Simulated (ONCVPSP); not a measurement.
## sulfur (S): ONCV pseudisation with LDA (Perdew-Wang 92), scalar-relativistic reference atom.

Input for ONCVPSP 4.0.1:

```
# ATOM AND REFERENCE CONFIGURATION
# atsym  z   nc   nv     iexc    psfile
  S 16.00    3    2  -001012      upf
#
#   n    l    f
    1    0    2.00
    2    0    2.00
    2    1    6.00
    3    0    1.00
    3    1    5.00
#
# PSEUDOPOTENTIAL AND OPTIMIZATION
# lmax
    2
#
#   l,   rc,      ep,       ncon, nbas, qcut
    0    1.15    0.00    3    7    6.20
    1    1.25    0.00    4    9    5.40
    2    0.95    0.42    5    9   10.90
#
# LOCAL POTENTIAL
# lloc, lpopt,  rc(5),   dvloc0
    4    5    0.85    0.00
#
# VANDERBILT-KLEINMAN-BYLANDER PROJECTORs
# l, nproj, debl
    0    2    0.70
    1    1    1.90
    2    2    2.80
#
# MODEL CORE CHARGE
# icmod, fcfact, rcfact
    2    0.15    1.00
#
# LOG DERIVATIVE ANALYSIS
# epsh1, epsh2, depsh
   -2.00    5.00    0.02
#
# OUTPUT GRID
# rlmax, drl
    6.00    0.01
#
# TEST CONFIGURATIONS
# ncnf
    4
# nvcnf
#   n    l    f
    2
    3    0    2.00
    3    1    4.00
#
    2
    3    0    2.00
    3    1    3.00
#
    2
    3    0    2.00
    3    1    2.00
#
    2
    3    0    2.00
    3    1    3.50
#
```

Command:

```bash
oncvpsp.x < S.dat > S.out
```

Output (shortened: citation, most of the input echo, consistency checks and plot data are left out):

```
ONCVPSP  (Optimized Norm-Conservinng Vanderbilt PSeudopotential)
scalar-relativistic version 4.0.1

#   n    l    f        energy (Ha)
    1    0    2.00    -8.8146531E+01
    2    0    2.00    -7.7974696E+00
    2    1    6.00    -5.8019632E+00
    3    0    1.00    -6.5984999E-01
    3    1    5.00    -2.8106365E-01

Reference configufation results
  iterations    23
  all-electron total energy (Ha)   -3.97455655D+02

Begin loop to  construct optimized pseudo wave functions
and semi-local pseudopoentials for all angular momenta

   Wellstate for l =  0  n =  4
     eigenvalue =   0.0402
     asymptotic potential =   0.5402
     half-point radius = 10.9801

Calculating optimized projector #   1

 for l=   0

    Fraction of norm inside rc  0.197300
    Optimizing pswf for qcut=   6.21 a_B^-1,  ecut=  19.27 Ha
    Residual kinetic energy error=  2.30D-04 Ha

    Energy error per electron        Cutoff
         Ha          eV             Ha
         0.01000     0.27211        9.32
         0.00100     0.02721       13.12
         0.00010     0.00272       88.67
         0.00001     0.00027      160.72

Calculating optimized projector #   2

 for l=   0

    Fraction of norm inside rc  0.024207
    Optimizing pswf for qcut=   6.21 a_B^-1,  ecut=  19.27 Ha
    Residual kinetic energy error=  7.08D-05 Ha

    Energy error per electron        Cutoff
         Ha          eV             Ha
         0.01000     0.27211        6.66
         0.00100     0.02721       12.41
         0.00010     0.00272       18.16
         0.00001     0.00027      135.57

Calculating optimized projector #   1

 for l=   1

    Fraction of norm inside rc  0.171840
    Optimizing pswf for qcut=   5.41 a_B^-1,  ecut=  14.63 Ha
    Residual kinetic energy error=  1.89D-04 Ha

    Energy error per electron        Cutoff
         Ha          eV             Ha
         0.01000     0.27211        4.20
         0.00100     0.02721        6.16
         0.00010     0.00272       44.24
         0.00001     0.00027      168.00

   Wellstate for l =  2  n =  3
     eigenvalue =   0.4200
     asymptotic potential =   0.9200
     half-point radius =  3.0474

   Wellstate for l =  2  n =  4
     eigenvalue =   3.2200
     asymptotic potential =   3.7200
     half-point radius =  2.0797

Calculating optimized projector #   1

 for l=   2

    Fraction of norm inside rc  0.071152
    Optimizing pswf for qcut=  10.90 a_B^-1,  ecut=  59.45 Ha
    Residual kinetic energy error=  1.87D-04 Ha

    Energy error per electron        Cutoff
         Ha          eV             Ha
         0.01000     0.27211       28.69
         0.00100     0.02721       47.01
         0.00010     0.00272       67.78
         0.00001     0.00027      281.79

Calculating optimized projector #   2

 for l=   2

    Fraction of norm inside rc  0.159480
    Optimizing pswf for qcut=  10.90 a_B^-1,  ecut=  59.45 Ha
    Residual kinetic energy error=  1.27D-03 Ha

    Energy error per electron        Cutoff
         Ha          eV             Ha
         0.01000     0.27211       44.33
         0.00100     0.02721       61.33
         0.00010     0.00272      109.57
         0.00001     0.00027      216.24

Construct Vanderbilt / Kleinmman-Bylander projectors

B matrix Hermiticity error, ll=   0
   1   2    1.9151E-05

  Orthonormal projector coefficients -1.4930E+01  5.6193E+00

B matrix Hermiticity error, ll=   2
   1   2    1.0524E-04

  Orthonormal projector coefficients -1.5071E+01 -3.2840E+00

Model core correction analysis
  based on d2Exc/dn_idn_j

d2excae - all-electron derivatives

   -3.432630D-02   -2.851583D-02
   -2.851690D-02   -2.635435D-02

d2excps - pseudofunction derivatives with no core correction

   -3.949267D-02   -3.200976D-02
   -3.201170D-02   -2.865495D-02

rms 2nd derivative error    3.755175E-03

amplitude prefactor, scale prefactor
    7.8237    1.2059

d2excps - pseudofunction derivatives with core correction

   -3.561543D-02   -2.945109D-02
   -2.945222D-02   -2.696173D-02

rms 2nd derivative error    9.721520E-04

Pseudoatom total energy   -9.765996

Diagnostic tests using Vanderbilt-Kleinman-Bylander pseudopotentials
  1 or more projectors used as specified by nproj input data

   l    rcore       rmatch      e in        delta e   norm test  slope test

   0   1.1537192   1.1887486  -0.6598500  -0.0000842   1.0000051   1.0003595
   0   1.1537192   1.1887486   0.0401500  -0.0004877   1.0002406   1.0002406

   1   1.2545034   1.2925929  -0.2810636   0.0000056   1.0000118   1.0000002

   2   0.9527188   0.9816454   0.4200000   0.0000527   1.0001276   1.0001276
   2   0.9527188   0.9816454   3.2200000   0.0000616   1.0002422   1.0002422

 Testing for bound ghosts
   n   l    E NL Schr. Eq   E Basis Diag.   E Cutoff

       0                       -6.717542    139.44  WARNING - GHOST(-)
   1   0       -0.659934       -0.622292    139.44

   2   1       -0.281058       -0.225309    190.69

 Testing for highly-localized positive-energy ghosts
       l    <radius>/rc     E Basis Diag.   E Cutoff

Test configuration 0

   n   l     f        eae           eps        diff
   1   0  2.0000  -88.14653085
   2   0  2.0000   -7.79746963
   2   1  6.0000   -5.80196317
   3   0  1.0000   -0.65984999   -0.65993421   -8.42D-05
   3   1  5.0000   -0.28106365   -0.28105807    5.58D-06

    Total energies and differences
      AE_ref= -3.97455655D+02  AE_tst= -3.97455655D+02  dif=  0.00D+00
      PS_ref= -9.76599566D+00  PS_tst= -9.76599566D+00  dif=  7.11D-15
      PSP excitation error= -7.11D-15

Test configuration 1

   n   l     f        eae           eps        diff
   1   0  2.0000  -88.09517547
   2   0  2.0000   -7.74642529
   2   1  6.0000   -5.75168696
   3   0  2.0000   -0.63506356   -0.63531349   -2.50D-04
   3   1  4.0000   -0.26117460   -0.26124789   -7.33D-05

    Total energies and differences
      AE_ref= -3.97455655D+02  AE_tst= -3.97832026D+02  dif= -3.76D-01
      PS_ref= -9.76599566D+00  PS_tst= -1.01425103D+01  dif= -3.77D-01
      PSP excitation error=  1.44D-04

Test configuration 2

   n   l     f        eae           eps        diff
   1   0  2.0000  -88.53522509
   2   0  2.0000   -8.17715394
   2   1  6.0000   -6.18345768
   3   0  2.0000   -1.01540063   -1.01517207    2.29D-04
   3   1  3.0000   -0.62030924   -0.61999270    3.17D-04

    Total energies and differences
      AE_ref= -3.97455655D+02  AE_tst= -3.97396252D+02  dif=  5.94D-02
      PS_ref= -9.76599566D+00  PS_tst= -9.70678498D+00  dif=  5.92D-02
      PSP excitation error=  1.93D-04

Test configuration 3

   n   l     f        eae           eps        diff
   1   0  2.0000  -89.06755669
   2   0  2.0000   -8.69066585
   2   1  6.0000   -6.69898124
   3   0  2.0000   -1.44781989   -1.44648000    1.34D-03
   3   1  2.0000   -1.03166264   -1.03042676    1.24D-03

    Total energies and differences
      AE_ref= -3.97455655D+02  AE_tst= -3.96574184D+02  dif=  8.81D-01
      PS_ref= -9.76599566D+00  PS_tst= -8.88539415D+00  dif=  8.81D-01
      PSP excitation error=  8.70D-04

Test configuration 4

   n   l     f        eae           eps        diff
   1   0  2.0000  -88.30282177
   2   0  2.0000   -7.95048504
   2   1  6.0000   -5.95615706
   3   0  2.0000   -0.81775564   -0.81783561   -8.00D-05
   3   1  3.5000   -0.43334726   -0.43328661    6.07D-05

    Total energies and differences
      AE_ref= -3.97455655D+02  AE_tst= -3.97659075D+02  dif= -2.03D-01
      PS_ref= -9.76599566D+00  PS_tst= -9.96953855D+00  dif= -2.04D-01
      PSP excitation error=  1.23D-04
```

Note: ghosts flagged at negative energy: s at -182.8 eV; no localised positive-energy state flagged. A true bound ghost makes a file unfit for plane-wave use.

The run took about 2.4 s on one core of a shared server CPU.
